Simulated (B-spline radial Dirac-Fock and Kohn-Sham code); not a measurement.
**Ds⁸⁺: M4-N67N67 lines in intermediate coupling**

System: darmstadtium as Ds⁸⁺, [Rn] 5f14 6d2 (predicted ground configuration).

The computed values come from an atomic code on a B-spline grid: multi-electron Dirac-Fock with separately optimised hole states, Breit and Lamb-shift corrections added in first order. The two-hole levels come from diagonalising the Coulomb interaction among the jj configurations; intensities are independent-particle Coulomb rates. Kinetic energies are from the vacuum level. Electron correlation is not included. Open outer shells are spectators and are not coupled to the holes.

| kinetic energy (eV) | J | leading jj holes (weight) | leading LS term (weight) | intensity (%) |
| --- | --- | --- | --- | --- |
| 4197.9 | 0 | N6N6 (0.98) | ¹S0 (0.57) | 0.8 |
| 4213.7 | 2 | N6N6 (0.98) | ¹D2 (0.43) | 4.6 |
| 4220.1 | 4 | N6N6 (1.00) | ³H4 (0.71) | 20.6 |
| 4238.8 | 1 | N6N7 (1.00) | ³P1 (1.00) | 0.5 |
| 4241.3 | 6 | N6N7 (0.99) | ¹I6 (0.92) | 50.8 |
| 4243.1 | 2 | N6N7 (0.97) | ³P2 (0.57) | 0.7 |
| 4249.9 | 3 | N6N7 (1.00) | ³F3 (1.00) | 2.6 |
| 4250.4 | 4 | N6N7 (1.00) | ¹G4 (0.38) | 7.4 |
| 4252.9 | 5 | N6N7 (1.00) | ³H5 (1.00) | 11.1 |
| 4261.6 | 0 | N7N7 (0.98) | ³P0 (0.57) | 0.0 |
| 4274.0 | 2 | N7N7 (0.99) | ¹D2 (0.53) | 0.4 |
| 4281.4 | 4 | N7N7 (1.00) | ³F4 (0.60) | 0.2 |
| 4283.2 | 6 | N7N7 (0.99) | ³H6 (0.92) | 0.1 |

The strongest line, by its leading LS label ¹I6, lies at 4241.3 eV. The mean weight of the leading component is 0.99 in jj and 0.71 in LS coupling, so jj labels describe these levels better.
